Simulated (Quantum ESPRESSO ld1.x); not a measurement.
All-electron atom: Md LX in [Kr] 4d6. Method: Dirac Kohn-Sham, relativistic LDA (MacDonald-Vosko exchange, VWN5 correlation), spin-unpolarised, spherical densities, point nucleus; open shells fill j = l - 1/2 first; computed with ld1.x of Quantum ESPRESSO 7.5.

Spin-orbit splittings of the eigenvalues, e(l+1/2) - e(l-1/2), with zeta = 2 splitting/(2l+1) and mean radii in bohr:

\begin{tabular}{lrrrrr}
shell & occ. & splitting (eV) & zeta (eV) & <r> j=l-1/2 & <r> j=l+1/2 \\ \hline
2p & 6 & 6066 & 4044 & 0.03898 & 0.05044 \\
3p & 6 & 1469 & 979.1 & 0.1182 & 0.1378 \\
3d & 10 & 283.5 & 113.4 & 0.1179 & 0.1235 \\
4p & 6 & 485.9 & 323.9 & 0.2516 & 0.2812 \\
4d & 6 & 94.41 & 37.76 & 0.2678 & 0.2756 \\
\end{tabular}

The run behind this took 0.76 s (wall time) on one thread of Intel Xeon at 2.6 GHz. The host was shared with other jobs, which can slow a run.
